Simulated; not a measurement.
`CCC[O][AlH2]`. Charge 0, multiplicity 1.

```xyz
14

C     1.643    1.333   -0.620
C     0.276    0.676   -0.692
C     0.209   -0.599    0.124
O    -1.037   -1.225   -0.005
Al   -2.308   -1.521    1.064
H     1.674    2.250   -1.210
H     2.423    0.668   -1.001
H     1.905    1.593    0.410
H     0.020    0.436   -1.729
H    -0.495    1.365   -0.331
H     0.986   -1.293   -0.224
H     0.434   -0.371    1.177
H    -2.158   -1.058    2.573
H    -3.571   -2.253    0.466
```

List the harmonic frequencies (cm⁻¹, unscaled) at PBE0-D4/def2-TZVP. (Estimate.)

The program gave: 45, 82, 151, 189, 227, 290, 414, 553, 610, 740, 759, 799, 896, 909, 1065, 1139, 1178, 1202, 1277, 1326, 1329, 1405, 1419, 1482, 1491, 1496, 1512, 1925, 1960, 2981, 3026, 3043, 3046, 3084, 3116, 3127.

Is this a minimum?

Yes, all 36 modes are real.

Give the ideal-gas thermochemistry at 298.15 K and 1 bar (rigid rotor, harmonic oscillator; point group C1, symmetry number 1).

Zero-point energy 294.8 kJ/mol; H(298) − E = 317.8 kJ/mol; entropy 361.4 J/(mol·K), of which translation 164.7, rotation 111.5, vibration 85.3; G(298) − E = 210.0 kJ/mol. Modes under 100 cm⁻¹ are hindered rotations or soft bends, so the harmonic entropy is rough.

Rotational constants (cm⁻¹)?

0.5427, 0.04848, 0.04837.

Wall times of runs on this molecule (14 atoms): PBE0-D4/def2-TZVP relaxation, 53 s; PBE0-D4/def2-TZVP vibrational analysis, 4.1 min. They ran on 4 threads of Arm Neoverse V1. The hosts were shared with other jobs. The program was a development build.
